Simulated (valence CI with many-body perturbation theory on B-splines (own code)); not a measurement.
Values are calculated unless marked as measured or tabulated.
**Ladder of approximations for Ra²³⁺**

Method: relativistic CI+MBPT: five valence electrons over a frozen Dirac-Fock core [Kr] 4d10 4f14, a basis of 9 s, 9 p, 8 d, 6 f, 3 g, 1 h functions for each j, with the one-electron correlation potential Σ1 (screened to all orders), the two-electron term Σ2, the three-electron term Σ3, Breit, model QED; selected single and double excitations, second order for the rest (own B-spline code, finite nucleus).

No measured levels were compared; by estimate levels hold to about 250 cm⁻¹ or 0.2 % of their energy and the worst to 1 %, as in measured heavy ions of charge 2 to 7; those with d or f electrons hold less well. The list stops below the first excitations out of the core.

Each rung adds one term. CI alone is the Dirac-Coulomb CI over the frozen core; QED comes last and gives the full result, which names the levels. Energies are above (5s^2 5p1/2^2 5p3/2) J=3/2 on the same rung, in cm⁻¹.

Levels are named by their leading jj configuration (3d3/2^4 stands for four electrons in 3d with j = 3/2), which in mixed levels can hold well under half, so a name can repeat and another be missing.

```
                     Level  CI alone    + Σ1    + Σ2    + Σ3  + Breit    Full
(5s^2 5p1/2 5p3/2^2) J=3/2    366108  370948  374904  375153   370864  371141
(5s^2 5p1/2 5p3/2^2) J=5/2    391341  396218  399359  399465   395112  395386
(5s^2 5p1/2 5p3/2^2) J=1/2    423135  428060  430133  430142   425867  426139
(5s^2 5p1/2^2 5d3/2) J=3/2    727644  731144  733151  733134   731751  730785
      (5s^2 5p3/2^3) J=3/2    794163  803932  809949  810116   801582  802112
(5s^2 5p1/2^2 5d5/2) J=5/2    800479  805461  810195  810413   808246  806021
(5s 5p1/2^2 5p3/2^2) J=5/2    862229  867345  867067  867141   865043  862532
```

Q: How does the ionisation energy move along the ladder, and which term matters most?

A: CI alone 638.55, + Σ1 640.67, + Σ2 641.37, + Σ3 641.22, + Breit 640.75, + QED 640.69 eV. The largest step is Σ1, 2.11 eV. NIST lists 660 ± 30 eV (theoretical).

Timing: the calculation behind this took 1.9 min on one thread of Arm Neoverse V2. The host was shared, so the time is rough.
